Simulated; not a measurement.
BF, SMILES `[B]F` (charge 0, multiplicity 3). This triplet is an excited state; the ground state of BF is a closed-shell singlet.

Cartesian coordinates (Å):
SMILES: [B]F
```xyz
2

B      0.6573     0.0000     0.0000
F     -0.6573     0.0000     0.0000
```
Charge 0, spin multiplicity 3.

Frozen-core energies in cc-pVDZ from the program at a geometry from B3LYP-D3(BJ)/def2-TZVP; the HF reference has <S^2> = 2.00 and the T1 diagnostic is 0.019.

```json
[
 {"level": "HF", "energy (Ha)": "-124.01391"},
 {"level": "MP2", "energy (Ha)": "-124.23646"},
 {"level": "CCSD", "energy (Ha)": "-124.24278"},
 {"level": "CCSD(T)", "energy (Ha)": "-124.24725"}
]
```

Question: Estimate the energies of CCSDT, CCSDT(Q) and CCSDTQ, and give each level's difference from CCSDTQ.

Answer: 
| level | energy (Ha) | difference from CCSDTQ (mHa) |
|---|---|---|
| MP2 | -124.23646 | 11.60 |
| CCSD | -124.24278 | 5.29 |
| CCSD(T) | -124.24725 | 0.82 |
| CCSDT | -124.24769 | 0.38 |
| CCSDT(Q) | -124.24813 | -0.06 |
| CCSDTQ | -124.24807 | 0.00 |
